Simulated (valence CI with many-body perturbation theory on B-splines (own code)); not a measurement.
Values are calculated unless marked as measured or tabulated.
# Th85+: magnetic and hyperfine properties of the levels

Level of theory: configuration interaction combined with many-body perturbation theory (CI+MBPT): three valence electrons over a frozen Dirac-Fock core [He], radial functions for each j: 11 s, 11 p, 9 d, 7 f, 5 g, 2 h, 1 i, with the one-electron correlation potential Σ1 (screened to all orders), the two-electron term Σ2, the three-electron term Σ3, Breit, model QED; selected single and double excitations, second order for the rest (own B-spline code, finite nucleus).

The last digits are not significant, and no measured levels were compared; by estimate large intervals hold to a few tenths of a per cent, small ones and those within an open d or f shell to about a per cent.

A/g_I is the dipole constant over the nuclear g factor μ/I (μ in nuclear magnetons, uniformly magnetised nucleus), B/Q the quadrupole constant per barn. Both hold the static response of the core; the bare values leave it out. Large factors of s and p1/2 electrons are usually good to 5 to 10 %; those of open d and f shells near neutrality can be off by tens of per cent, and small factors of p3/2, d and f electrons come from cancelling terms and can be off by a factor of two or in sign, in half-filled shells by more. B is blank for J = 1/2, where it vanishes, and for nearly pure S terms. Energies count from the lowest level.

Levels are named by their leading jj configuration (3d3/2^4 stands for four electrons in 3d with j = 3/2), which in mixed levels can hold well under half, so a name can repeat and another be missing. Letters in brackets count levels of one name in rising energy.

```
                     Level  E (eV)      g  A/g_I (MHz)  A/g_I bare  B/Q (MHz/b)  B/Q bare
        (2s^2 2p1/2) J=1/2       0  0.585     2.15e+07    2.14e+07                       
        (2s 2p1/2^2) J=1/2     388  1.961     6.21e+07    6.15e+07                       
        (2s^2 2p3/2) J=3/2    3670  1.278      1630000     1660000      3360000   3360000
(2s 2p1/2 2p3/2) J=3/2 [a]    3946  1.592     1.40e+07    1.39e+07      2630000   2630000
    (2s 2p1/2 2p3/2) J=5/2    3990  1.275     1.77e+07    1.76e+07      3090000   3100000
    (2s 2p1/2 2p3/2) J=1/2    4091  1.276    -2.52e+07   -2.49e+07                       
(2s 2p1/2 2p3/2) J=3/2 [b]    4091  0.959       -66500       27400      1580000   1580000
     (2p1/2^2 2p3/2) J=3/2    4488  1.285      1530000     1600000      3280000   3280000
        (2s 2p3/2^2) J=5/2    7635  1.401     1.38e+07    1.37e+07       251000    252000
        (2s 2p3/2^2) J=1/2    7780  1.906     6.26e+07    6.20e+07                       
        (2s 2p3/2^2) J=3/2    7780  1.150    -1.06e+07   -1.04e+07      -202000   -202000
     (2p1/2 2p3/2^2) J=3/2    8091  1.417     -2450000    -2350000       101000    101000
     (2p1/2 2p3/2^2) J=5/2    8112  1.140      5560000     5590000        -7950     -7960
     (2p1/2 2p3/2^2) J=1/2    8191  0.585     2.16e+07    2.15e+07                       
           (2p3/2^3) J=3/2   11819  1.272      1570000     1640000     -3400000  -3400000
           (2s^2 3s) J=1/2   17069  1.969     1.85e+07    1.83e+07                       
        (2s^2 3p1/2) J=1/2   17193  0.642      6590000     6570000                       
   (2s 2p1/2 3s) J=1/2 [a]   17330  2.343     3.64e+07    3.60e+07                       
       (2s 2p1/2 3s) J=3/2   17363  1.499     3.42e+07    3.39e+07      -159000   -159000
   (2s 2p1/2 3s) J=1/2 [b]   17407  0.645     3.19e+07    3.17e+07                       
(2s 2p1/2 3p1/2) J=1/2 [a]   17434  0.238     -2970000    -2850000                       
    (2s 2p1/2 3p1/2) J=3/2   17466  1.054     3.03e+07    3.01e+07      -156000   -156000
(2s 2p1/2 3p1/2) J=1/2 [b]   17534  1.870     6.34e+07    6.28e+07                       
        (2p1/2^2 3s) J=1/2   17785  1.971     1.81e+07    1.79e+07                       
     (2p1/2^2 3p1/2) J=1/2   17880  0.632      6670000     6650000                       
        (2s^2 3p3/2) J=3/2   18277  1.310       506000      519000      1070000   1070000
        (2s^2 3d3/2) J=3/2   18349  0.776       317000      317000       208000    209000
(2s 2p1/2 3p3/2) J=3/2 [a]   18536  1.376      2610000     2600000      1060000   1060000
    (2s 2p1/2 3p3/2) J=5/2   18569  1.285     1.63e+07    1.61e+07       884000    885000
(2s 2p1/2 3p3/2) J=3/2 [b]   18579  1.229      9490000     9440000       341000    341000
    (2s 2p1/2 3p3/2) J=1/2   18583  1.339    -2.72e+07   -2.70e+07                       
(2s 2p1/2 3d3/2) J=3/2 [a]   18594  0.577     -4950000    -4880000       202000    203000
        (2s^2 3d5/2) J=5/2   18622  1.184      1010000     1010000       258000    260000
    (2s 2p1/2 3d3/2) J=5/2   18631  0.976     1.70e+07    1.69e+07        60900     61900
(2s 2p1/2 3d3/2) J=3/2 [b]   18651  1.113     1.66e+07    1.65e+07       159000    160000
    (2s 2p1/2 3d3/2) J=1/2   18655  0.448    -2.76e+07   -2.74e+07                       
(2s 2p1/2 3d5/2) J=5/2 [a]   18873  1.286      3650000     3600000       221000    222000
    (2s 2p1/2 3d5/2) J=7/2   18908  1.203     1.21e+07    1.21e+07        57000     58100
    (2s 2p1/2 3d5/2) J=3/2   18921  1.144    -1.52e+07   -1.51e+07       186000    187000
(2s 2p1/2 3d5/2) J=5/2 [b]   18922  1.073      1430000     1440000       298000    299000
```

Question: Take the isotope of mass number 229, with I = 5/2, μ = 0.46 μN and Q = 3.11 b. What is the hyperfine structure of (2s 2p1/2^2) J=1/2?

Answer: From the table A = 1.14e+07 MHz. Shifts from the centre of gravity in MHz: F = 2: -2.00e+07, F = 3: 1.42e+07.

Run time: the calculation behind this took 96 s of wall time on one thread of Arm Neoverse V2. The host was shared, so the time is rough.
